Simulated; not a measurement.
Calculated with an electronic-structure code (gas phase, PBE0-D4/def2-TZVP geometries, no zero-point term in ΔE). CCSD(T)/CBS is the MP2 limit (def2-TZVPP, def2-QZVPP) plus CCSD(T) − MP2 in def2-TZVPP, frozen cores. This one scheme is used for every species. DFT in def2-TZVPP. B3LYP here is the variant with VWN-RPA as its local correlation; programs differ in this. For Ge outer-core shells are correlated without core-valence functions, which leaves a few kJ/mol of doubt a bond. Scalar relativity is left out up to krypton. One conformer a species, not always the lowest.

`C=[N][GeH]1[CH2][O]1` + `CF` → `F[CH2][GeH]1[CH2][O]1` + `C=N`  (formal exchange of groups at a Ge–N bond)

| level | ΔE (kJ/mol) |
| --- | --- |
| PBE-D4 | 30.1 |
| r2SCAN-D4 | 34.2 |
| PBE0-D4 | 31.9 |
| B3LYP-D4 | 35.3 |
| PBE0 | 30.2 |
| CCSD(T)/def2-TZVPP | 35.1 |
| MP2/def2-QZVPP | 40.0 |
| SCS-MP2/def2-QZVPP | 39.5 |

What does CCSD(T)/CBS give? (Best estimate.)

The calculation gave: +34.5 kJ/mol. The listed levels differ from it by -4.4, -0.3, -2.6, 0.8, -4.3, 0.6, 5.5, 5.0 kJ/mol.

Largest T1 diagnostic among the species: 0.015.

The D4 term adds +3.2 kJ/mol with B3LYP and +1.7 kJ/mol with PBE0; it sums over pairs of atoms, weighted by their polarisabilities, and B3LYP, whose exchange is more repulsive, gets the larger term.

CCSD(T)/CBS has its own doubt, a few kJ/mol and more with outer-core shells, so smaller differences from it don't rank the levels.

Wall-clock times of runs on species here (5 to 10 atoms): PBE0-D4/def2-TZVPP single point (4 runs), 0.55 to 2.6 s each; r2SCAN-D4/def2-TZVPP single point (4 runs), 1.4 to 4.2 s each; PBE0-D4/def2-TZVP relaxation (4 runs), 4.2 to 41 s each; CCSD(T)/def2-TZVPP single point (4 runs), 1.5 s to 3.4 min each. They ran on 2 to 4 threads of Arm Neoverse V2 or Intel Xeon Platinum 8488C (where recorded). Some hosts were shared, so the times are rough. The program was a development build.
